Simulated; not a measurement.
The numbers below are computed, except where a source is named.
Species: Np LXXXVIII. Configuration: [He] 2s2 2p2 (the NIST ground configuration). Code: a radial shooting solver on a logarithmic mesh with Libxc functionals. Model: Dirac Kohn-Sham, BLYP, spin-unpolarised, spherical densities, finite nucleus; open shells fill j = l - 1/2 first; Fermi nuclear charge, rms radius 5.7436 fm.

Normalised radial functions P(r) = r R(r) (large component), r in bohr:

```
   r/bohr * 1s1/2, o 2p1/2, + 3s1/2 (the largest magnitude, 7.05, reaches the edge; | marks zero, & curves that meet)
0.0005383                             o +    *
0.0005973                             |o+     *
0.0006681                             |o+      *
0.0007413                             |o+      *
0.0008225                             |o+       *
0.0009127                             |o+        *
 0.001021                             |o +       *
 0.001133                             |o +        *
 0.001257                             |o +         *
 0.001395                             |o +          *
  0.00156                             |o +           *
 0.001731                             |o +            *
 0.001921                             |o  +            *
 0.002131                             | o +             *
 0.002384                             | o +              *
 0.002645                             | o +               *
 0.002935                             | o +                *
 0.003256                             |  o+                 *
 0.003642                             |  o +                 *
 0.004042                             |  o +                  *
 0.004485                             |   o+                  *
 0.004976                             |   o+                   *
 0.005566                             |   o+                    *
 0.006176                             |    &                    *
 0.006853                             |    +o                    *
 0.007604                             |   + o                    *
 0.008505                             |   +  o                   *
 0.009437                             |  +    o                  *
  0.01047                             |  +    o                 *
  0.01162                             | +      o               *
    0.013                             |+        o             *
  0.01442                             |+         o           *
    0.016                             +           o         *
  0.01775                           + |            o      *
  0.01986                          +  |             o   *
  0.02204                         +   |              o*
  0.02445                        +    |             * o
  0.02713                       +     |          *    o
  0.03035                      +      |        *       o
  0.03367                      +      |      *         o
  0.03736                      +      |     *          o
  0.04146                      +      |   *           o
  0.04637                       +     |  *            o
  0.05145                        +    | *           o
  0.05709                          +  |*           o
  0.06335                            +|*          o
  0.07085                             * +       o
  0.07862                             *    +  o
  0.08724                             *     o+
   0.0968                             *    o    +
   0.1083                             *  o       +
   0.1201                             * o         +
   0.1333                             *o          +
   0.1479                             *o         +
   0.1654                             &        +
   0.1836                             &       +
   0.2037                             &     +
    0.226                             &   +
   0.2528                             &  +
   0.2805                             & +
   0.3113                             &+
   0.3454                             &
   0.3863                             &
   0.4286                             &
```

1s1/2: eigenvalue -129953 eV, 0 radial nodes, <r> = 0.0134 bohr, 90 % of the charge inside 0.0249 bohr. 2p1/2: eigenvalue -31804 eV, 0 radial nodes, <r> = 0.0435 bohr, 90 % of the charge inside 0.0734 bohr. 3s1/2 (empty): eigenvalue -13601.5 eV, 2 radial nodes at r = 0.0152, 0.0647 bohr, <r> = 0.131 bohr, 90 % of the charge inside 0.194 bohr.

Timing: the calculation behind this took 0.04 s (wall time) on one thread (processor not recorded).
